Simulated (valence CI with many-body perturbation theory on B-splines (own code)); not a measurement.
# Mt45+: calculated level list

Calculated by valence CI with perturbative core correlation (CI+MBPT): four valence electrons over a frozen Dirac-Fock core [Kr] 4d10 4f14, radial functions for each j: 9 s, 9 p, 8 d, 6 f, 3 g, 1 h, with the one-electron correlation potential Σ1 (screened to all orders), the two-electron term Σ2, the three-electron term Σ3, Breit, model QED; selected single and double excitations, second order for the rest, scaled by the run's own slope (own B-spline code, finite nucleus).

The last digits are not significant, and no measured levels were compared; by estimate large intervals hold to a few tenths of a per cent, small ones and those within an open d or f shell to about a per cent. The list stops below the first excitations out of the core. The start configuration was taken from a lighter ion of the sequence.

Levels 1 to 5 of 5, with energies above the lowest level, (5s^2 5p1/2^2) J=0. "Leading %" is the weight of the configuration and term that name the level; weights of strongly mixed levels are sums over their largest components and can fall short, so below about 35 % the name and the second component can differ from the true leading terms, or belong to a minority configuration. In the jj column 3d3/2^4 stands for four electrons in 3d with j = 3/2. Lifetimes count E1, E2, E3, M1 and M2 decay at the calculated energies, and are blank where another channel may lead or the interval is too uncertain; long ones can be off by a factor of two.

| No. | Configuration | Term | J | E (eV) | Leading % | Leading jj | Second component | Lifetime |
| --- | --- | --- | --- | --- | --- | --- | --- | --- |
| 1 | 5s²5p² | ³P | 0 | 0.00 | 68 | 5s^2 5p1/2^2 (100 %) | 32 % 5s²5p² ¹S |  |
| 2 | 5s²5p² | ³P | 1 | 220.59 | 100 | 5s^2 5p1/2 5p3/2 (100 %) |  | 16.8 ns |
| 3 | 5s²5p² | ¹D | 2 | 223.95 | 65 | 5s^2 5p1/2 5p3/2 (100 %) | 34 % 5s²5p² ³P | 52.4 ns |
| 4 | 5s5p³ | ³P° | 2 | 325.79 | 48 | 5s 5p1/2^2 5p3/2 (99 %) | 25 % 5s5p³ ⁵S° | 22.1 ps |
| 5 | 5s5p³ | ³D° | 1 | 337.13 | 31 | 5s 5p1/2^2 5p3/2 (97 %) | 30 % 5s5p³ ¹P° | 456 fs |

The ionisation energy to 5s²5p ²P°1/2 of the next ion comes out as 2046.4 eV. All 5 levels together are meant to be complete up to 351.70 eV.

Cost: the calculation behind this took 65 s on one thread of Arm Neoverse V2. The host was shared with other jobs.
